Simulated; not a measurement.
The numbers below are computed, except where a source is named.
Spin polarisation of the 5f8 shell in the berkelium ion Bk3+. Start: [Rn] 5f(up 4, down 4); electrons of 5f are moved from spin down to spin up, other shells keep equal spins. Level of theory: scalar-relativistic Kohn-Sham, LDA (Slater exchange, Perdew-Wang correlation), spin-polarised, spherical densities, finite nucleus; Fermi nuclear charge, rms radius of each element as measured or else 0.836 A^(1/3) + 0.57 fm (a radial shooting solver on a logarithmic mesh with Libxc functionals).

moment (Bohr magnetons) = 0: E - E(0) (eV) 0.000; e(5f up) (eV) -32.069; e(5f down) (eV) -32.069; 6p down minus up (eV) 0.000; 6s down minus up (eV) 0.000; 5d down minus up (eV) 0.000
moment (Bohr magnetons) = 1: E - E(0) (eV) -0.137; e(5f up) (eV) -32.335; e(5f down) (eV) -31.786; 6p down minus up (eV) 0.372; 6s down minus up (eV) 0.507; 5d down minus up (eV) 0.571
moment (Bohr magnetons) = 2: E - E(0) (eV) -0.549; e(5f up) (eV) -32.583; e(5f down) (eV) -31.484; 6p down minus up (eV) 0.744; 6s down minus up (eV) 1.015; 5d down minus up (eV) 1.142
moment (Bohr magnetons) = 3: E - E(0) (eV) -1.236; e(5f up) (eV) -32.814; e(5f down) (eV) -31.165; 6p down minus up (eV) 1.118; 6s down minus up (eV) 1.524; 5d down minus up (eV) 1.714
moment (Bohr magnetons) = 4: E - E(0) (eV) -2.199; e(5f up) (eV) -33.028; e(5f down) (eV) -30.826; 6p down minus up (eV) 1.494; 6s down minus up (eV) 2.036; 5d down minus up (eV) 2.286
moment (Bohr magnetons) = 5: E - E(0) (eV) -3.438; e(5f up) (eV) -33.223; e(5f down) (eV) -30.468; 6p down minus up (eV) 1.872; 6s down minus up (eV) 2.552; 5d down minus up (eV) 2.859
moment (Bohr magnetons) = 6: E - E(0) (eV) -4.955; e(5f up) (eV) -33.401; e(5f down) (eV) -30.090; 6p down minus up (eV) 2.254; 6s down minus up (eV) 3.071; 5d down minus up (eV) 3.433

At moment 6 the spin-polarisation energy is -4.955 eV and the 5f exchange splitting 3.311 eV, that is 0.552 eV per Bohr magneton; E = -I m^2/4 would give I = 0.551 eV.

Timing: 7 timed runs behind this took 0.5 to 0.53 s of wall time each (median 0.51 s), on one thread (processor not recorded).
